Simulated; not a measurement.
Isolated molecules relaxed with PBE0-D4/def2-TZVP; ΔE leaves out vibrations. CCSD(T)/CBS is the MP2 limit (def2-TZVPP, def2-QZVPP) plus CCSD(T) − MP2 in def2-TZVPP, frozen cores. Functionals use def2-TZVPP. B3LYP here is the variant with VWN-RPA as its local correlation; programs differ in this. For Br outer-core shells are correlated without core-valence functions, which leaves a few kJ/mol of doubt a bond. Scalar relativity is left out up to krypton. Each species was taken in one conformer, which may not be the lowest.

Consider the redistribution: `N[SiH](F)C[SiH3]` + `FCO[SiH2]Br` → `N[SiH](F)OCF` + `[SiH3]C[SiH2]Br`.

`N[SiH](F)C[SiH3]`:

Cartesian coordinates in Å:
```
N -1.706 -0.658 0.614
Si -0.078 -0.763 1.094
F 0.134 -0.606 2.680
C 0.898 0.575 0.262
Si 0.626 0.680 -1.589
H -2.178 0.225 0.515
H -2.355 -1.407 0.789
H 0.401 -2.127 0.771
H 1.960 0.402 0.465
H 0.648 1.541 0.715
H 0.725 -0.666 -2.213
H -0.720 1.242 -1.879
H 1.644 1.563 -2.222
```

`FCO[SiH2]Br`:

Z-matrix (Å, degrees):
```
C
O 1 1.376
F 1 1.374 2 110.3
H 1 1.095 2 111.3 3 118.9
H 1 1.092 2 108.2 3 -117.9
Si 2 1.643 1 126.7 3 -58.7
Br 6 2.220 2 109.9 1 -50.9
H 6 1.476 2 112.3 1 68.2
H 6 1.474 2 105.5 1 -168.3
```

`N[SiH](F)OCF`:

Z-matrix (Å, degrees):
```
Si
F 1 1.601
O 1 1.644 2 105.3
N 1 1.682 2 115.1 3 116.3
H 1 1.472 2 106.0 3 -122.1
C 3 1.374 1 125.5 2 -36.2
H 4 1.005 1 122.1 2 88.0
H 4 1.006 1 123.2 2 -75.8
F 6 1.376 3 110.2 1 -70.4
H 6 1.095 3 111.9 1 48.6
H 6 1.092 3 108.4 1 172.2
```

`[SiH3]C[SiH2]Br`:

```xyz
11

Si   -0.573   -0.984   -1.204
C     0.128    0.578   -0.432
Si    0.418    0.455    1.398
Br    1.253    2.367    2.181
H    -1.879   -1.321   -0.580
H    -0.774   -0.796   -2.665
H     0.360   -2.122   -0.991
H     1.077    0.820   -0.922
H    -0.559    1.408   -0.624
H    -0.850    0.205    2.125
H     1.399   -0.610    1.715
```

Problem. Is it downhill or uphill in electronic energy at CCSD(T)/CBS, and by how much? (An estimate is asked.)

Solution. Computed: Downhill: ΔE = -0.13 eV.

Problem. What do these levels give: PBE-D4, r2SCAN-D4, PBE0-D4, ωB97X-V, ωB97M-V, PBE0, B3LYP, CCSD/def2-TZVPP, CCSD(T)/def2-TZVPP, HF/CBS(def2), MP2/CBS(def2), CCSD/CBS(def2)? (An estimate is asked.)

Solution. The calculation gave: PBE-D4 -0.10, r2SCAN-D4 -0.13, PBE0-D4 -0.13, ωB97X-V -0.12, ωB97M-V -0.12, PBE0 -0.15, B3LYP -0.14, CCSD/def2-TZVPP -0.15, CCSD(T)/def2-TZVPP -0.14, HF/CBS(def2) -0.19, MP2/CBS(def2) -0.13, CCSD/CBS(def2) -0.14 eV.

Largest T1 diagnostic among the species: 0.011.

In def2-TZVPP, CCSD(T) changes the Hartree–Fock value by +0.05 eV (the triples alone add +0.01 eV) and MP2 changes it by +0.05 eV. The D4 term adds +0.03 eV with B3LYP and +0.02 eV with PBE0; it sums over pairs of atoms, weighted by their polarisabilities, and B3LYP, whose exchange is more repulsive, gets the larger term.

Wall-clock times of runs on species here (9 to 13 atoms): PBE-D4/def2-TZVPP single point (4 runs), 1.3 to 3.1 s each; PBE0-D4/def2-TZVPP single point (4 runs), 1.9 to 4 s each; wB97X-V/def2-TZVPP single point (4 runs), 3.9 to 11 s each; wB97M-V/def2-TZVPP single point (4 runs), 6 to 15 s each; PBE0-D4/def2-TZVP relaxation (4 runs), 24 to 51 s each; CCSD(T)/def2-TZVPP single point (4 runs), 54 s to 5.3 min each. They ran on 4 threads of various Arm Neoverse and Intel Xeon processors. The hosts were shared with other jobs. The program was a development build.
